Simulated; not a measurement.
Program: an electronic-structure code.

The input (input.yaml):

```yaml
crystal:
  lattice:
    - [11.518769, 0.0, 0.0]
    - [3.83959, 6.650365, 0.0]
    - [0.0, 0.0, 18.418765]
  atoms:
    - { symbol: H, position: [0.1111111, 0.1666667, 0.0542925] }
    - { symbol: H, position: [0.4444444, 0.1666667, 0.0542925] }
    - { symbol: H, position: [0.7777778, 0.1666667, 0.0542925] }
    - { symbol: H, position: [0.1111111, 0.6666667, 0.0542925] }
    - { symbol: H, position: [0.4444444, 0.6666667, 0.0542925] }
    - { symbol: H, position: [0.7777778, 0.6666667, 0.0542925] }
    - { symbol: Si, position: [0.1111111, 0.1666667, 0.1357311] }
    - { symbol: Si, position: [0.4444444, 0.1666667, 0.1357311] }
    - { symbol: Si, position: [0.7777778, 0.1666667, 0.1357311] }
    - { symbol: Si, position: [0.1111111, 0.6666667, 0.1357311] }
    - { symbol: Si, position: [0.4444444, 0.6666667, 0.1357311] }
    - { symbol: Si, position: [0.7777778, 0.6666667, 0.1357311] }
    - { symbol: Si, position: [-0.10896063, 0.33140085, 0.18475787] }
    - { symbol: Si, position: [0.22269517, 0.33139657, 0.17258122] }
    - { symbol: Si, position: [0.55318972, 0.33520928, 0.18132809] }
    - { symbol: Si, position: [-0.11230902, 0.83427892, 0.17302478] }
    - { symbol: Si, position: [0.22261873, 0.83435222, 0.17290477] }
    - { symbol: Si, position: [0.55534626, 0.83375305, 0.17716115] }
    - { symbol: Si, position: [-0.10427614, 0.32531404, 0.32151609] }
    - { symbol: Si, position: [0.22033688, 0.33472259, 0.29806304] }
    - { symbol: Si, position: [0.5478264, 0.33913985, 0.31385896] }
    - { symbol: Si, position: [-0.11282561, 0.83412569, 0.29887839] }
    - { symbol: Si, position: [0.22192654, 0.83451414, 0.29853105] }
    - { symbol: Si, position: [0.55640085, 0.83105881, 0.30599828] }
    - { symbol: Si, position: [0.00969209, -0.02991896, 0.35060205] }
    - { symbol: Si, position: [0.33056085, 0.00254258, 0.33943355], spin: -0.22 }
    - { symbol: Si, position: [0.66806985, -0.00170354, 0.34285536], spin: 0.22 }
    - { symbol: Si, position: [0.00749277, 0.51300542, 0.34983946] }
    - { symbol: Si, position: [0.31434205, 0.51430422, 0.34834893] }
    - { symbol: Si, position: [0.66534439, 0.50044102, 0.34905322], spin: -0.23 }
    - { symbol: Sb, position: [0.11237683, 0.66270828, 0.45172093] }
magnetization:
  spin_polarized: true
basis:
  ecutwfc: 420.0
kpoints:
  mp_grid: { grid: [1, 2, 1] }
hamiltonian:
  xc: pbe
  pseudopotentials: { kind: paw, paw: { folder: soft_1 } }
scf:
  occupations: { method: gaussian, width: 0.05 }
  lower_state_search: "off"
  max_iter: 93
neb:
  images: 3
  f_tol: 0.05
  max_iterations: 8
  order_check: false
  constraints: [{ sites: [0, 1, 2, 3, 4, 5, 6, 7, 8, 9, 10, 11] }]
  final_atoms:
    - { symbol: H, position: [0.1111111, 0.1666667, 0.0542925] }
    - { symbol: H, position: [0.4444444, 0.1666667, 0.0542925] }
    - { symbol: H, position: [0.7777778, 0.1666667, 0.0542925] }
    - { symbol: H, position: [0.1111111, 0.6666667, 0.0542925] }
    - { symbol: H, position: [0.4444444, 0.6666667, 0.0542925] }
    - { symbol: H, position: [0.7777778, 0.6666667, 0.0542925] }
    - { symbol: Si, position: [0.1111111, 0.1666667, 0.1357311] }
    - { symbol: Si, position: [0.4444444, 0.1666667, 0.1357311] }
    - { symbol: Si, position: [0.7777778, 0.1666667, 0.1357311] }
    - { symbol: Si, position: [0.1111111, 0.6666667, 0.1357311] }
    - { symbol: Si, position: [0.4444444, 0.6666667, 0.1357311] }
    - { symbol: Si, position: [0.7777778, 0.6666667, 0.1357311] }
    - { symbol: Si, position: [-0.11230902, 0.33427889, 0.17302478] }
    - { symbol: Si, position: [0.22261873, 0.33435219, 0.17290477] }
    - { symbol: Si, position: [0.55534626, 0.33375302, 0.17716115] }
    - { symbol: Si, position: [-0.10896063, 0.83140082, 0.18475787] }
    - { symbol: Si, position: [0.22269517, 0.83139654, 0.17258122] }
    - { symbol: Si, position: [0.55318972, 0.83520925, 0.18132809] }
    - { symbol: Si, position: [-0.11282561, 0.33412566, 0.29887839] }
    - { symbol: Si, position: [0.22192654, 0.33451411, 0.29853105] }
    - { symbol: Si, position: [0.55640085, 0.33105878, 0.30599828] }
    - { symbol: Si, position: [-0.10427614, 0.82531401, 0.32151609] }
    - { symbol: Si, position: [0.22033688, 0.83472256, 0.29806304] }
    - { symbol: Si, position: [0.5478264, 0.83913982, 0.31385896] }
    - { symbol: Si, position: [0.00749277, 0.01300539, 0.34983946] }
    - { symbol: Si, position: [0.31434205, 0.01430419, 0.34834893] }
    - { symbol: Si, position: [0.66534439, 0.00044099, 0.34905322] }
    - { symbol: Si, position: [0.00969209, 0.47008101, 0.35060205] }
    - { symbol: Si, position: [0.33056085, 0.50254255, 0.33943355] }
    - { symbol: Si, position: [0.66806985, 0.49829643, 0.34285536] }
    - { symbol: Sb, position: [0.11237683, 1.16270825, 0.45172093] }
  spring: -5.0
```

Command:

```bash
$ dft run input.yaml --threads 2 --pin off --max-ram 5120MiB --backend cpu --events-out ev --progress --plain --runs-dir out
```

Task: What happens when this is run?

Result: The program refused the input.

```
Error: invalid value for `neb.spring`: must be finite and > 0; got -5 eV/Å²
```

Timing: the PBE path search behind this (31 atoms in its input) lasted 0.03 s of wall time on 2 threads of Arm Neoverse V1. The host was shared with other jobs. The program was a development build.
